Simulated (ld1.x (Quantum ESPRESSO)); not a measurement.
## Transferability test, TM potential for Pu

| Quantity | Value |
| --- | --- |
| Element | plutonium (Pu) |
| Generator | ld1.x (Quantum ESPRESSO) 7.5 |
| Type | norm-conserving Troullier–Martins (Kleinman–Bylander form) |
| Functional | LDA (PZ) |
| Relativity | scalar-relativistic |
| Frozen core | [Rn] |
| Valence charge | 8 |
| Reference configuration | 5f6 6d0 7s1.5 7p0 (charge +0.5) |
| Partial waves | 7s (bound): rc 2.45 bohr; 7p (bound, empty): rc 4.20 bohr; 6d (bound, empty): rc 4.00 bohr; 5f (bound): rc 1.25 bohr |
| Local potential | all-electron potential smoothed inside 1.00 bohr (lloc = -1) |
| Core correction | a·sin(br)/r model core, default radius (core density twice the valence density) |

Energies are relative to the spin-unpolarised reference configuration 5f6 6d0 7s1.5 7p0; without spin polarisation the order of configurations can differ from experiment. Spin-polarised rows fill each open shell by Hund’s rule, majority spin first.

```csv
valence configuration,charge,ΔE all-electron (eV),error AE − PS (meV)
5f6 6d0 7s2 7p0,0,-2.639,+2.5
5f6 6d0 7s1 7p0,+1,3.937,-4.9
5f6 6d0 7s0 7p0,+2,15.920,-55
5f6 6d0 7s0 7p2,0,3.890,-31
5f5 6d0 7s2 7p0,+1,4.695,-161
5f4 6d0 7s0 7p0,+4,73.720,-3510
5f6 6d1 7s1 7p0,0,-0.050,-5.2
5f6 6d0 7s1.5 7p0 (spin-polarised),+0.5,-4.221,+5093
5f6 6d0 7s2 7p0 (spin-polarised),0,-6.690,+5033
```

Levels in the configuration 5f4 6d0 7s0 7p0:

```json
{"level": "5f", "all-electron (eV)": "-43.353", "pseudo (eV)": "-47.073"}
```

These tests converged, but a pseudo level misses the all-electron one widely, so the file describes the atom poorly there or has found another state: 5f4 6d0 7s0 7p0: 5f by 3.7 eV (a node warning on the way).

Note: ghost states, extra bound levels that the all-electron valence spectrum of the same l lacks: s at -388.7 eV, p at -386.3 eV, s at -100.9 eV, d at -85.5 eV, p at -61.2 eV. A true bound ghost makes a file unfit for plane-wave use.

Timing: the run behind this needed 2.6 s of wall time on one thread (processor not recorded).
